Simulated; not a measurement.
Consider the redistribution: `Cl[SiH2][ZnH]` + `C[O][Sn]([CH3])([F])[S]C` → `[CH3][Zn][SiH2]Cl` + `C[O][Sn]([CH3])([F])[SH]`.

Computed with an electronic-structure code on PBE0-D4/def2-TZVP structures; ΔE is electronic, products minus reactants. CCSD(T)/CBS is the MP2 limit (def2-TZVPP, def2-QZVPP) plus CCSD(T) − MP2 in def2-TZVPP, frozen cores. Functionals use def2-TZVPP. def2 core potentials past Kr. For Sn outer-core shells are correlated without core-valence functions, which leaves a few kJ/mol of doubt a bond. Scalar relativity is left out up to krypton. One conformer a species, not always the lowest.

```json
{"level": "B2PLYP", "ΔE (kcal/mol)": "-12.6"}
{"level": "HF/def2-QZVPP", "ΔE (kcal/mol)": "-10.3"}
{"level": "SCS-MP2/def2-QZVPP", "ΔE (kcal/mol)": "-12.1"}
{"level": "HF/CBS(def2)", "ΔE (kcal/mol)": "-10.3"}
```

What does CCSD(T)/CBS give? (An estimate is asked.)

The calculation gave: -12.2 kcal/mol. The listed levels differ from it by -0.4, 1.9, 0.1, 1.9 kcal/mol.

Largest T1 diagnostic among the species: 0.014.

The D4 term adds +1.8 kcal/mol with B3LYP and +1.0 kcal/mol with PBE0; it sums over pairs of atoms, weighted by their polarisabilities, and B3LYP, whose exchange is more repulsive, gets the larger term. In def2-TZVPP, CCSD(T) changes the Hartree–Fock value by −1.9 kcal/mol (the triples alone add +0.0 kcal/mol) and MP2 by −2.9 kcal/mol.

B3LYP here is the variant with VWN-RPA as its local correlation; programs differ in this.

Wall-clock times of runs on species here (6 to 16 atoms): PBE0-D4/def2-TZVPP single point (4 runs), 2.6 to 5 s each on 2 to 4 threads, plus one NVIDIA H100 GPU for 2 of the runs; PBE0-D4/def2-TZVP vibrational analysis (3 runs), 68 s to 4.2 min each on 2 to 4 threads, plus one NVIDIA H100 GPU for one of the runs. They ran on various AMD EPYC processors (where recorded). Some hosts and some GPUs were shared, and the program was a development build.
